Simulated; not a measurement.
`C=CCC` + `N[SiH3]` → `C=CCN[SiH3]` + CH₄  (substitution at a C–C bond)

Calculated with an electronic-structure code (gas phase, PBE0-D4/def2-TZVP geometries, no zero-point term in ΔE). CCSD(T)/CBS adds triple-zeta CCSD(T) − MP2 to the extrapolated MP2 energy (def2 sets, frozen cores). This one scheme is used for every species. DFT in def2-TZVPP. HSE06 is defined as in plane-wave codes. Each species was taken in one conformer, which may not be the lowest.

`C=CCC`:

Z-matrix (Å, degrees):
```
C
C 1 1.492
C 1 1.525 2 112.5
H 1 1.094 2 109.5 3 122.8
H 1 1.097 2 109.0 3 -120.9
C 2 1.325 1 125.3 3 -120.1
H 2 1.090 1 115.8 3 59.0
H 3 1.093 1 111.1 2 -58.0
H 3 1.092 1 111.2 2 -178.0
H 3 1.092 1 110.9 2 61.6
H 6 1.086 2 121.3 1 -0.7
H 6 1.084 2 121.7 1 179.5
```

`N[SiH3]`:

```xyz
7

N     0.690    0.295    0.758
Si   -0.505   -0.144   -0.399
H     1.297    1.077    0.575
H     1.181   -0.425    1.264
H    -1.247    1.086   -0.777
H     0.002   -0.763   -1.660
H    -1.418   -1.127    0.239
```

`C=CCN[SiH3]`:

```xyz
14

C     2.221    0.537    1.224
C     1.356    0.123    0.309
C     0.057    0.804    0.009
N    -1.095   -0.058    0.197
Si   -1.850   -0.934   -1.072
H     2.033    1.431    1.812
H     3.146    0.007    1.418
H     1.560   -0.781   -0.261
H     0.055    1.145   -1.034
H    -0.032    1.705    0.626
H    -1.164   -0.422    1.135
H    -2.208    0.019   -2.157
H    -1.013   -2.001   -1.700
H    -3.064   -1.576   -0.506
```

CH₄:

```xyz
5

C     0.000    0.000    0.000
H    -0.210    0.639    0.857
H    -0.931   -0.426   -0.372
H     0.672   -0.803    0.302
H     0.469    0.590   -0.787
```

```tsv
level	ΔE (eV)
r2SCANh	0.25
HSE06	0.26
```

Task: What does CCSD(T)/CBS give? (Best estimate.)

Result: the program gave: +0.26 eV. The listed levels differ from it by -0.01, 0.00 eV.

Largest T1 diagnostic among the species: 0.011.

At CCSD(T), def2-SVP lies −0.09 eV from the extrapolated value and def2-TZVPP −0.01 eV. The D4 term adds −0.06 eV with B3LYP and −0.03 eV with PBE0; it sums over pairs of atoms, weighted by their polarisabilities, and B3LYP, whose exchange is more repulsive, gets the larger term. Leaving LDA and LC-ωPBE aside and taking each functional with its dispersion term where it has one, the values, not all of them listed here, spread over 0.10 eV, from BLYP-D4 to PBE-QIDH. LDA lies −0.03 eV from PBE without D4.

B3LYP here is the variant with VWN-RPA as its local correlation; programs differ in this.

CCSD(T)/CBS has its own doubt, a few kJ/mol and more with outer-core shells, so smaller differences from it don't rank the levels.

Wall times of runs on species here (5 to 14 atoms): BLYP-D4/def2-TZVPP single point (4 runs), 0.25 to 2.9 s each; PBE0-D4/def2-TZVPP single point (4 runs), 0.25 to 4.2 s each; CCSD(T)/def2-SVP single point (4 runs), 0.2 to 9.5 s each; PBE0-D4/def2-TZVP relaxation (4 runs), 0.85 to 67 s each; CCSD(T)/def2-TZVPP single point (4 runs), 0.55 s to 5.4 min each; PBE0-D4/def2-TZVP vibrational analysis (4 runs), 1.7 s to 4.2 min each. They ran on 2 to 4 threads of Arm Neoverse V2 (where recorded). Some hosts were shared, and the program was a development build.
